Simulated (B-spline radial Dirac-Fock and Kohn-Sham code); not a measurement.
## Form factor and incoherent scattering function of Eu

System: the free europium atom, [Xe] 4f7 5d2 (not the ground configuration).

Calculated with an atomic code on a B-spline grid, using Dirac-Fock densities. f₀ is the Fourier transform of the spherical electron density, S the Waller-Hartree incoherent function, and s = sin θ/λ.

```
s (Å⁻¹)      f₀       S
      0  63.000   0.000
   0.05  61.588   1.845
    0.1  58.727   4.527
   0.15  55.405   7.213
    0.2  51.866   9.868
   0.25  48.355  12.365
    0.3  45.060  14.688
   0.35  42.063  16.834
    0.4  39.372  18.788
   0.45  36.950  20.552
    0.5  34.753  22.152
    0.6  30.887  25.003
    0.7  27.585  27.563
    0.8  24.783  29.926
    0.9  22.455  32.125
      1  20.560  34.180
    1.1  19.030  36.094
    1.2  17.786  37.859
    1.4  15.843  40.910
    1.6  14.247  43.355
    1.8  12.765  45.324
      2  11.348  46.958
    2.5   8.348  50.152
      3   6.433  52.547
    3.5   5.378  54.404
      4   4.750  55.874
      5   3.812  58.009
      6   2.964  59.402
```

f₀ starts at the number of electrons, 63, and has fallen to half at s ≈ 0.58 Å⁻¹. The sum of ⟨r²⟩ over the electrons is 89.47 bohr². It fixes the forward electron scattering factor, f_e(0) = (a₀/3)Σ⟨r²⟩ = 15.782 Å.
